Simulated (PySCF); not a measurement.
PySCF job for C₃H₉NSi, SMILES NC/C=C/[SiH3], PBE0/def2-TZVP. The structure is a stationary point at B3LYP-D3(BJ)/def2-SVP. The structure was generated by enumeration; whether it is a known compound was not checked. One conformer was computed; it need not be the lowest.

```python
import numpy as np
from pyscf import gto, scf, dft, lo
from pyscf.data import radii
from pyscf.prop.polarizability import rks as pol

mol = gto.M(
    atom='''
    N    -2.70430235   -1.03130193   -0.28495773
    C    -1.95572402    0.01253568    0.41438675
    C    -0.46029888   -0.17954006    0.40478501
    C     0.43603122    0.66400160   -0.13382661
    Si    2.27949108    0.35643400   -0.16063101
    H    -2.56032550   -1.93557694    0.16680411
    H    -2.34644642   -1.13248605   -1.23589167
    H    -2.31537573    0.04598800    1.45872272
    H    -2.20420327    0.99094491   -0.03071386
    H    -0.11269155   -1.12015006    0.85839016
    H     0.05187391    1.59231443   -0.58196190
    H     2.56548495   -0.95808017    0.48602594
    H     3.01715956    1.43041376    0.57094045
    H     2.80171550    0.33368630   -1.56084852
    ''',
    basis='def2-TZVP',
    charge=0,
    spin=0,
    max_memory=1600,
    verbose=4,
)
mf = dft.RKS(mol, xc='pbe0').density_fit(auxbasis='def2-universal-jkfit')
mf.grids.level = 3
mf.conv_tol = 1e-10
mf.max_cycle = 100
mf.kernel()
mf.analyze()

# [left out here: the lines that compute and print the populations, bond orders and multipoles]
```

It prints:

```
PySCF version 2.14.0

[INPUT] verbose = 4
[INPUT] num. atoms = 14
[INPUT] num. electrons = 48
[INPUT] charge = 0
[INPUT] spin (= nelec alpha-beta = 2S) = 0
[INPUT] symmetry False subgroup None
[INPUT] Mole.unit = angstrom
[INPUT] Symbol           X                Y                Z      unit          X                Y                Z       unit  Magmom
[INPUT]  1 N     -2.704302350000  -1.031301930000  -0.284957730000 AA   -5.110390799518  -1.948878199435  -0.538492066778 Bohr   0.0
[INPUT]  2 C     -1.955724020000   0.012535680000   0.414386750000 AA   -3.695782773033   0.023689001985   0.783077467149 Bohr   0.0
[INPUT]  3 C     -0.460298880000  -0.179540060000   0.404785010000 AA   -0.869838818644  -0.339281541788   0.764932808229 Bohr   0.0
[INPUT]  4 C      0.436031220000   0.664001600000  -0.133826610000 AA    0.823979587560   1.254781170273  -0.252895641079 Bohr   0.0
[INPUT]  5 Si     2.279491080000   0.356434000000  -0.160631010000 AA    4.307613844589   0.673562641483  -0.303548616012 Bohr   0.0
[INPUT]  6 H     -2.560325500000  -1.935576940000   0.166804110000 AA   -4.838313984740  -3.657710309624   0.315214084352 Bohr   0.0
[INPUT]  7 H     -2.346446420000  -1.132486050000  -1.235891670000 AA   -4.434141099766  -2.140088474390  -2.335496775931 Bohr   0.0
[INPUT]  8 H     -2.315375730000   0.045988000000   1.458722720000 AA   -4.375426005165   0.086904725016   2.756586432481 Bohr   0.0
[INPUT]  9 H     -2.204203270000   0.990944910000  -0.030713860000 AA   -4.165340503171   1.872614484432  -0.058040783628 Bohr   0.0
[INPUT] 10 H     -0.112691550000  -1.120150060000   0.858390160000 AA   -0.212956166053  -2.116776831815   1.622122310422 Bohr   0.0
[INPUT] 11 H      0.051873910000   1.592314430000  -0.581961900000 AA    0.098027482910   3.009038176893  -1.099748605932 Bohr   0.0
[INPUT] 12 H      2.565484950000  -0.958080170000   0.486025940000 AA    4.848063932193  -1.810509126677   0.918455916034 Bohr   0.0
[...]
MO #194 energy= 4.58222192739279   occ= 0
MO #195 energy= 4.69552016173969   occ= 0
MO #196 energy= 4.71742535755517   occ= 0
MO #197 energy= 4.79352683142421   occ= 0
MO #198 energy= 4.83922291637998   occ= 0
MO #199 energy= 4.86892583731113   occ= 0
MO #200 energy= 4.92127840598461   occ= 0
MO #201 energy= 4.99315378840051   occ= 0
MO #202 energy= 5.08957694243438   occ= 0
MO #203 energy= 5.12245216329329   occ= 0
MO #204 energy= 5.21050464732426   occ= 0
MO #205 energy= 5.2954721932681    occ= 0
MO #206 energy= 5.5066896532641    occ= 0
MO #207 energy= 5.77387227274178   occ= 0
MO #208 energy= 6.19905227270606   occ= 0
MO #209 energy= 6.26482374673249   occ= 0
MO #210 energy= 6.57393934552844   occ= 0
MO #211 energy= 11.1636389031838   occ= 0
MO #212 energy= 22.1609555861706   occ= 0
MO #213 energy= 22.4863454963676   occ= 0
MO #214 energy= 22.7260848518344   occ= 0
MO #215 energy= 31.9795372405842   occ= 0
 ** Mulliken pop on meta-lowdin orthogonal AOs  **
 ** Mulliken pop  **
pop of  0 N 1s            1.99993
pop of  0 N 2s            1.36418
pop of  0 N 3s            0.00489
pop of  0 N 4s            0.00103
pop of  0 N 5s            0.00003
pop of  0 N 2px           1.70604
pop of  0 N 2py           1.19395
pop of  0 N 2pz           1.19512
pop of  0 N 3px           0.02350
pop of  0 N 3py           0.00276
pop of  0 N 3pz           0.00202
pop of  0 N 4px           0.00109
pop of  0 N 4py           0.00046
pop of  0 N 4pz           0.00044
pop of  0 N 3dxy          0.00257
pop of  0 N 3dyz          0.00078
pop of  0 N 3dz^2         0.00107
pop of  0 N 3dxz          0.00274
pop of  0 N 3dx2-y2       0.00197
pop of  0 N 4dxy          0.00014
pop of  0 N 4dyz          0.00006
pop of  0 N 4dz^2         0.00013
pop of  0 N 4dxz          0.00006
pop of  0 N 4dx2-y2       0.00009
pop of  0 N 4f-3          0.00023
pop of  0 N 4f-2          0.00004
pop of  0 N 4f-1          0.00002
pop of  0 N 4f+0          0.00045
pop of  0 N 4f+1          0.00024
pop of  0 N 4f+2          0.00026
pop of  0 N 4f+3          0.00021
pop of  1 C 1s            1.99991
pop of  1 C 2s            1.00181
pop of  1 C 3s            0.00274
pop of  1 C 4s            0.00068
pop of  1 C 5s            0.00004
pop of  1 C 2px           0.97791
pop of  1 C 2py           1.01782
pop of  1 C 2pz           1.08207
pop of  1 C 3px           0.00629
pop of  1 C 3py           0.00284
pop of  1 C 3pz           0.00260
pop of  1 C 4px           0.00050
pop of  1 C 4py           0.00043
pop of  1 C 4pz           0.00043
pop of  1 C 3dxy          0.00116
pop of  1 C 3dyz          0.00170
pop of  1 C 3dz^2         0.00153
pop of  1 C 3dxz          0.00104
pop of  1 C 3dx2-y2       0.00340
pop of  1 C 4dxy          0.00035
pop of  1 C 4dyz          0.00019
pop of  1 C 4dz^2         0.00019
pop of  1 C 4dxz          0.00021
pop of  1 C 4dx2-y2       0.00012
pop of  1 C 4f-3          0.00021
pop of  1 C 4f-2          0.00005
pop of  1 C 4f-1          0.00002
pop of  1 C 4f+0          0.00052
pop of  1 C 4f+1          0.00038
pop of  1 C 4f+2          0.00026
pop of  1 C 4f+3          0.00048
pop of  2 C 1s            1.99991
pop of  2 C 2s            1.01048
pop of  2 C 3s            0.00315
pop of  2 C 4s            0.00069
pop of  2 C 5s            0.00010
pop of  2 C 2px           1.02442
pop of  2 C 2py           1.05898
pop of  2 C 2pz           0.97176
pop of  2 C 3px           0.00296
pop of  2 C 3py           0.00407
pop of  2 C 3pz           0.00390
pop of  2 C 4px           0.00059
pop of  2 C 4py           0.00058
pop of  2 C 4pz           0.00056
pop of  2 C 3dxy          0.00153
pop of  2 C 3dyz          0.00135
pop of  2 C 3dz^2         0.00120
pop of  2 C 3dxz          0.00101
pop of  2 C 3dx2-y2       0.00091
pop of  2 C 4dxy          0.00031
pop of  2 C 4dyz          0.00014
pop of  2 C 4dz^2         0.00008
pop of  2 C 4dxz          0.00017
pop of  2 C 4dx2-y2       0.00040
pop of  2 C 4f-3          0.00029
pop of  2 C 4f-2          0.00038
pop of  2 C 4f-1          0.00012
pop of  2 C 4f+0          0.00036
pop of  2 C 4f+1          0.00024
pop of  2 C 4f+2          0.00024
pop of  2 C 4f+3          0.00056
pop of  3 C 1s            1.99991
pop of  3 C 2s            1.06332
pop of  3 C 3s            0.00250
pop of  3 C 4s            0.00180
pop of  3 C 5s            0.00019
pop of  3 C 2px           1.16364
pop of  3 C 2py           1.08061
pop of  3 C 2pz           1.04214
pop of  3 C 3px           0.00225
pop of  3 C 3py           0.00325
pop of  3 C 3pz           0.00434
pop of  3 C 4px           0.00127
pop of  3 C 4py           0.00058
pop of  3 C 4pz           0.00044
pop of  3 C 3dxy          0.00092
pop of  3 C 3dyz          0.00141
pop of  3 C 3dz^2         0.00156
pop of  3 C 3dxz          0.00033
pop of  3 C 3dx2-y2       0.00123
pop of  3 C 4dxy          0.00035
pop of  3 C 4dyz          0.00014
pop of  3 C 4dz^2         0.00012
pop of  3 C 4dxz          0.00024
pop of  3 C 4dx2-y2       0.00045
pop of  3 C 4f-3          0.00027
pop of  3 C 4f-2          0.00040
pop of  3 C 4f-1          0.00017
pop of  3 C 4f+0          0.00038
pop of  3 C 4f+1          0.00034
pop of  3 C 4f+2          0.00024
pop of  3 C 4f+3          0.00065
pop of  4 Si 1s           1.99999
pop of  4 Si 2s           1.99971
pop of  4 Si 3s           1.07023
pop of  4 Si 4s           0.00347
pop of  4 Si 5s           0.00017
pop of  4 Si 2px          1.99988
pop of  4 Si 2py          1.99988
pop of  4 Si 2pz          1.99988
pop of  4 Si 3px          0.71588
pop of  4 Si 3py          0.83223
pop of  4 Si 3pz          0.84419
pop of  4 Si 4px          0.00853
pop of  4 Si 4py          0.00862
pop of  4 Si 4pz          0.00874
pop of  4 Si 5px          0.00091
pop of  4 Si 5py          0.00033
pop of  4 Si 5pz          0.00029
pop of  4 Si 6px          0.00007
pop of  4 Si 6py          0.00003
pop of  4 Si 6pz          0.00003
pop of  4 Si 3dxy         0.00388
pop of  4 Si 3dyz         0.00567
pop of  4 Si 3dz^2        0.00639
pop of  4 Si 3dxz         0.00624
pop of  4 Si 3dx2-y2      0.00663
pop of  4 Si 4dxy         0.00160
pop of  4 Si 4dyz         0.00102
pop of  4 Si 4dz^2        0.00118
pop of  4 Si 4dxz         0.00123
pop of  4 Si 4dx2-y2      0.00141
pop of  4 Si 4f-3         0.00029
pop of  4 Si 4f-2         0.00018
pop of  4 Si 4f-1         0.00001
pop of  4 Si 4f+0         0.00056
pop of  4 Si 4f+1         0.00053
pop of  4 Si 4f+2         0.00031
pop of  4 Si 4f+3         0.00052
pop of  5 H 1s            0.77211
pop of  5 H 2s            0.00517
pop of  5 H 3s            0.00355
pop of  5 H 2px           0.00189
pop of  5 H 2py           0.00073
pop of  5 H 2pz           0.00027
pop of  6 H 1s            0.76956
pop of  6 H 2s            0.00554
pop of  6 H 3s            0.00359
pop of  6 H 2px           0.00164
pop of  6 H 2py           0.00027
pop of  6 H 2pz           0.00083
pop of  7 H 1s            0.87139
pop of  7 H 2s            0.00451
pop of  7 H 3s            0.00234
pop of  7 H 2px           0.00021
pop of  7 H 2py           0.00010
pop of  7 H 2pz           0.00070
pop of  8 H 1s            0.87847
pop of  8 H 2s            0.00430
pop of  8 H 3s            0.00233
pop of  8 H 2px           0.00014
pop of  8 H 2py           0.00061
pop of  8 H 2pz           0.00023
pop of  9 H 1s            0.88734
pop of  9 H 2s            0.00498
pop of  9 H 3s            0.00239
pop of  9 H 2px           0.00019
pop of  9 H 2py           0.00066
pop of  9 H 2pz           0.00029
pop of  10 H 1s           0.87372
pop of  10 H 2s           0.00442
pop of  10 H 3s           0.00228
pop of  10 H 2px          0.00013
pop of  10 H 2py          0.00057
pop of  10 H 2pz          0.00028
pop of  11 H 1s           1.08597
pop of  11 H 2s           0.00277
pop of  11 H 3s           0.00055
pop of  11 H 2px          0.00016
pop of  11 H 2py          0.00276
pop of  11 H 2pz          0.00068
pop of  12 H 1s           1.08553
pop of  12 H 2s           0.00315
pop of  12 H 3s           0.00077
pop of  12 H 2px          0.00087
pop of  12 H 2py          0.00201
pop of  12 H 2pz          0.00091
pop of  13 H 1s           1.08653
pop of  13 H 2s           0.00310
pop of  13 H 3s           0.00078
pop of  13 H 2px          0.00044
pop of  13 H 2py          0.00002
pop of  13 H 2pz          0.00332
 [note: PySCF takes these on meta-Lowdin orbitals]
 ** Mulliken atomic charges  **
charge of    0N =     -0.50648
charge of    1C =     -0.10787
charge of    2C =     -0.09142
charge of    3C =     -0.37545
charge of    4Si =      0.46929
charge of    5H =      0.21628
charge of    6H =      0.21856
charge of    7H =      0.12074
charge of    8H =      0.11393
charge of    9H =      0.10415
charge of   10H =      0.11860
charge of   11H =     -0.09289
charge of   12H =     -0.09324
charge of   13H =     -0.09420
Dipole moment(X, Y, Z, Debye):  0.05801, -0.51815,  0.07759
Mulliken charges [-0.4953 -0.0613 -0.1755 -0.257   0.1809  0.2167  0.2195  0.1205  0.1127
  0.1106  0.1142 -0.0317 -0.0265 -0.0277] spin [0. 0. 0. 0. 0. 0. 0. 0. 0. 0. 0. 0. 0. 0.]
lowdin charges [-0.1656 -0.3384 -0.1976 -0.313   0.2547  0.1506  0.1523  0.1394  0.1369
  0.1404  0.1416 -0.0315 -0.0345 -0.0351] spin [0. 0. 0. 0. 0. 0. 0. 0. 0. 0. 0. 0. 0. 0.]
meta_lowdin charges [-0.5065 -0.1079 -0.0914 -0.3754  0.4693  0.2163  0.2186  0.1207  0.1139
  0.1042  0.1186 -0.0929 -0.0932 -0.0942] spin [0. 0. 0. 0. 0. 0. 0. 0. 0. 0. 0. 0. 0. 0.]
IAO charges [-0.584  -0.1551 -0.124  -0.4557  0.6157  0.249   0.2516  0.1507  0.1435
  0.1336  0.1472 -0.1233 -0.1241 -0.125 ] spin [0. 0. 0. 0. 0. 0. 0. 0. 0. 0. 0. 0. 0. 0.]
bond order N1-C2: Mayer 1.010, Wiberg (Lowdin) 1.457
bond order N1-C3: Mayer 0.045, Wiberg (Lowdin) 0.149
bond order C2-C3: Mayer 0.990, Wiberg (Lowdin) 1.244
bond order C2-C4: Mayer 0.028, Wiberg (Lowdin) 0.220
bond order C3-C4: Mayer 1.887, Wiberg (Lowdin) 2.065
bond order C3-Si5: Mayer 0.086, Wiberg (Lowdin) 0.270
bond order C4-Si5: Mayer 1.003, Wiberg (Lowdin) 1.182
bond order N1-H6: Mayer 0.938, Wiberg (Lowdin) 0.956
bond order N1-H7: Mayer 0.936, Wiberg (Lowdin) 0.955
bond order C2-H8: Mayer 0.954, Wiberg (Lowdin) 0.852
bond order C2-H9: Mayer 0.958, Wiberg (Lowdin) 0.855
bond order C3-H10: Mayer 0.937, Wiberg (Lowdin) 0.824
bond order C4-H10: Mayer 0.008, Wiberg (Lowdin) 0.108
bond order C3-H11: Mayer -0.005, Wiberg (Lowdin) 0.114
bond order C4-H11: Mayer 0.933, Wiberg (Lowdin) 0.831
bond order Si5-H12: Mayer 0.953, Wiberg (Lowdin) 0.947
bond order Si5-H13: Mayer 0.948, Wiberg (Lowdin) 0.951
bond order Si5-H14: Mayer 0.948, Wiberg (Lowdin) 0.951
dipole / D [ 0.058  -0.5182  0.0776] traceless quadrupole (Buckingham) / D A [[-1.04984e+01 -8.00000e-03 -1.07980e+00]
 [-8.00000e-03  6.91070e+00 -1.75990e+00]
 [-1.07980e+00 -1.75990e+00  3.58770e+00]]
ESP charges [-0.9972  0.4854 -0.4222 -0.2248  0.2133  0.3607  0.3834  0.0147  0.0016
  0.1895  0.1606 -0.0508 -0.0577 -0.0566]
Isotropic polarizability 75.5518148151
Polarizability anisotropy 32.6506758542
 [note: in bohr^3; PySCF takes this from the diagonal elements in the input frame only (xx 96.90, yy 68.58, zz 61.18). The off-diagonal elements (xy 11.20, xz -5.06, yz -3.53) are left out, so the rotation-invariant anisotropy is larger]
```

The calculation finished and met its thresholds.
